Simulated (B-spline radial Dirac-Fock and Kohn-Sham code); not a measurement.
# Compton profile of Ra⁴⁵⁺

System: Ra⁴⁵⁺, configuration [Kr] 4d7.

Level of theory: the impulse approximation on configuration-average Dirac-Fock orbitals; a B-spline atomic structure program. pz is in atomic units of momentum; subshell profiles are per electron, for a selection of subshells; open shells are spread over both j values by their weights.

```csv
pz,J total,J 2s1/2,J 2p1/2,J 3p1/2,J 4d5/2
0,1.811,0.0284,0.0137,0.0359,0.0551
0.5,1.806,0.0284,0.0137,0.0359,0.0551
0.6,1.805,0.0284,0.0137,0.0359,0.0551
0.8,1.800,0.0284,0.0137,0.0359,0.0551
1,1.793,0.0283,0.0137,0.0359,0.0551
1.2,1.786,0.0283,0.0137,0.0359,0.0551
1.4,1.776,0.0283,0.0137,0.0359,0.0551
1.6,1.766,0.0282,0.0137,0.0359,0.0551
1.8,1.753,0.0281,0.0137,0.0358,0.0551
2,1.740,0.0281,0.0137,0.0358,0.0550
2.5,1.699,0.0279,0.0137,0.0358,0.0549
3,1.649,0.0276,0.0137,0.0357,0.0546
4,1.524,0.0269,0.0137,0.0352,0.0530
5,1.374,0.0261,0.0137,0.0345,0.0493
7,1.060,0.0241,0.0137,0.0315,0.0355
10,0.7115,0.0204,0.0135,0.0240,0.0133
15,0.4257,0.0137,0.0127,0.0105,0.00321
20,0.2658,0.00805,0.0114,0.00344,0.00293
30,0.1118,0.00219,0.00774,0.00136,0.00103
40,0.05397,0.000815,0.00456,0.00119,0.000245
60,0.01765,0.000670,0.00139,0.000440,1.69e-05
100,0.004034,0.000300,0.000170,5.18e-05,< 1e-6
```

J(0) = 1.811. The 4p3/2 subshell gives the largest part, 16 %.

Mean momentum ⟨p⟩ by subshell (a.u.): 1s1/2 102, 2s1/2 36.5, 2p1/2 47.5, 2p3/2 39.2, 3s1/2 18.4, 3p1/2 21.9, 3p3/2 19.5, 3d3/2 23.3, 3d5/2 22.6, 4s1/2 10.9, 4p1/2 12.2, 4p3/2 11.4, 4d3/2 12.8, 4d5/2 12.6.

Values without a named source are computed, but for edge energies of neutral atoms, which are taken from tables.
